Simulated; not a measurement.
H, configuration 1s1. Method: non-relativistic Kohn-Sham, LDA (Slater exchange, Perdew-Wang correlation), spin-polarised, spherical densities, point nucleus; open shells are filled with parallel spins first; computed with a radial shooting solver on a logarithmic mesh with Libxc functionals.

Normalised radial functions P(r) = r R(r), r in bohr:

```
   r/bohr * 1s up (the largest magnitude, 0.715, reaches the edge; | marks zero)
  0.07391 |         *
  0.08604 |           *
   0.1002 |             *
   0.1166 |               *
   0.1357 |                 *
   0.1593 |                   *
   0.1855 |                      *
   0.2159 |                         *
   0.2513 |                            *
   0.2926 |                                *
   0.3406 |                                   *
   0.3965 |                                       *
   0.4653 |                                           *
   0.5417 |                                              *
   0.6307 |                                                 *
   0.7342 |                                                    *
   0.8547 |                                                     *
    0.995 |                                                      *
    1.158 |                                                      *
    1.359 |                                                    *
    1.583 |                                                *
    1.842 |                                            *
    2.145 |                                      *
    2.497 |                                *
    2.907 |                         *
    3.384 |                   *
    3.971 |            *
    4.623 |        *
    5.382 |    *
    6.265 |  *
```

1s up: eigenvalue -7.320 eV, 0 radial nodes, <r> = 1.58 bohr, 90 % of the charge inside 2.84 bohr.

The run behind this took 0.05 s on one thread (processor not recorded).
